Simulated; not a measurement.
Total energies of Ti(NMe2)4 (C₈H₂₄N₄Ti) from the program at PBE0-D4/def2-TZVP, gas phase (1 Eh = 27.2114 eV = 2625.5 kJ/mol). The reference geometry is relaxed at r2SCAN-D4/def2-SVP.

```
                 state                       geometry  energy (Eh)
      charge 0 singlet                      reference  -1387.22558
      charge 1 doublet                      reference  -1386.96272
     charge -1 doublet                      reference  -1387.20912
     charge -1 doublet  relaxed at r2SCAN-D4/def2-SVP  -1387.23565
free Ti atom (triplet)                              –   -849.14317
 free N atom (quartet)                              –    -54.54382
 free C atom (triplet)                              –    -37.80537
 free H atom (doublet)                              –     -0.50104
```

Single mean-field runs in def2-TZVP are fitted with def2-universal-jkfit.

Work out the vertical ionisation energy to the doublet.

E(charge 1 doublet) − E(charge 0 singlet) = -1386.96272 − (-1387.22558) = 0.26286 Eh = 7.15 eV. For comparison, −ε of the highest occupied level is 5.79 eV at this level, 1.36 eV less.

Work out the vertical electron affinity, to the doublet.

E(charge 0 singlet) − E(charge -1 doublet) = -1387.22558 − (-1387.20912) = -0.01646 Eh = -0.45 eV; negative, so the extra electron isn't bound. The basis lacks diffuse functions, which makes affinities too small.

Give the fundamental gap IE − EA, the Mulliken electronegativity (IE + EA)/2 and the hardness (IE − EA)/2.

From the values in Eh: IE − EA = 0.26286 − (-0.01646) = 0.27932 Eh = 7.60 eV; (IE + EA)/2 = 3.35 eV; (IE − EA)/2 = 3.80 eV. The HOMO–LUMO gap of the same run is 5.29 eV, 2.31 eV smaller than the fundamental gap.

How much does the charge -1 doublet relax, and what is the adiabatic electron affinity?

Relaxation: -1387.20912 − (-1387.23565) = 0.02653 Eh = 0.72 eV. Adiabatic electron affinity: 0.01007 Eh = 0.27 eV, without zero-point energy. 

What is the binding energy per atom against free atoms?

Atoms: 1 × (-849.14317) + 4 × (-54.54382) + 8 × (-37.80537) + 24 × (-0.50104) = -1381.78637 Eh. Binding: -1381.78637 − (-1387.22558) = 5.43921 Eh = 148.01 eV, or 4.00 eV for each of 37 atoms (no zero-point energy, no counterpoise term).

At PBE0-D4/def2-TZVP the highest occupied level of the charge -1 doublet lies above zero (up to 1.67 eV). By energy differences it is unbound by 0.45 eV (vertical, to the charge 0 singlet, at PBE0-D4/def2-TZVP) and held by the finite basis. At PBE0-D4/def2-TZVP the highest occupied level of the relaxed charge -1 doublet lies above zero (up to 0.17 eV). Energy differences disagree on whether the electron is bound (positive means bound): 0.27 eV (each at its own geometry, to the charge 0 singlet, at PBE0-D4/def2-TZVP), but -0.09 eV at PBE-D4/def2-TZVP.

Timing: 4 timed runs behind this (PBE0-D4/def2-TZVP single point; inputs of 37 atoms) needed 6 to 16 s of wall time each, on one NVIDIA H100 GPU, with 2 threads of AMD EPYC 7R13. Launch command: `dft run in.yaml --threads 2 --pin off --events-out ev --progress --plain --max-ram 22528MiB --backend cuda --devices 0, --max-vram 18GiB`. The hosts and some GPUs were shared, and the program was a development build.
